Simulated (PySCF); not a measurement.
## What settings do to a single point of [Eu(HCN)4]3+

The sound run of [Eu(HCN)4]3+ (singlet in the valence; each metal's 4f electrons, 6 of them, lie in its core potential, out of spins and levels) uses PySCF 2.14.0, RKS r2SCAN, Eu lcecp-1-SVP with ECP52, N def2-SVP, C def2-SVP, H def2-SVP; non-relativistic Hamiltonian with scalar-relativistic core potentials where named; density fitting; no spin-orbit coupling, grid (50, 194), threshold 1e-8 Eh and 55 cycles, at the relaxed geometry:

```xyz
13

Eu    0.0000    0.0000    0.0000
N     1.3881    1.3881    1.3881
C     2.0574    2.0574    2.0574
H     2.6919    2.6919    2.6919
N    -1.3881   -1.3881    1.3881
C    -2.0574   -2.0574    2.0574
H    -2.6919   -2.6919    2.6919
N     1.3881   -1.3881   -1.3881
C     2.0574   -2.0574   -2.0574
H     2.6919   -2.6919   -2.6919
N    -1.3881    1.3881   -1.3881
C    -2.0574    2.0574   -2.0574
H    -2.6919    2.6919   -2.6919
```

There Eu1 has a Mulliken charge of 1.88 e and the dipole about the centre of mass is 0.00 D. Each run below changes one thing and starts from free metal ions and neutral atoms unless it says otherwise; with 55 cycles, smearing, a level shift and second-order steps follow where DIIS fails, and their cycles count. Energy shifts count from the sound run. On f atoms grids over 110 angular points are at least (60, 302).

```csv
change,outcome,cycles,energy shift (eV),largest force component (eV/Å),charge on Eu1 (e),dipole about the centre of mass (D)
start from a density of up to 30 smeared cycles (not counted),converged,6,0.0000,0.00,1.88,0.00
"H10 put 0.5 Å from Eu1, limit 71 cycles",not converged,20,–,–,–,–
```

Q: One further run converged with energy shift (eV) 2.19, largest force component (eV/Å) 5.38, charge on Eu1 (e) 1.76, dipole about the centre of mass (D) 0.00. Which change was it?
A. all coordinates × 0.94
B. cycle limit 3
C. grid (40, 110)

A: A.

Q: And the other changes listed?

A: 
```
        change        outcome  cycles  energy shift (eV)  largest force component (eV/Å)  charge on Eu1 (e)  dipole about the centre of mass (D)
 cycle limit 3  not converged       3                  –                               –                  –                                    –
grid (40, 110)      converged       9             0.0240                            0.06               1.88                                 0.00
```

Forces carry noise of the integration grid, about 0.01 to 0.03 eV/Å.

No frequency check is given that shows the relaxed geometry to be a minimum. An lcecp potential fixes the number of 4f electrons, so in runs with it no electron can move into or out of that shell.

Cost: 7 timed runs behind this (inputs of 13 atoms; 2 unconverged or failed) lasted 3.1 to 74 s of wall time each (median 12 s), on 4 threads of Arm Neoverse V1. The hosts were shared with other jobs, which can slow a run.
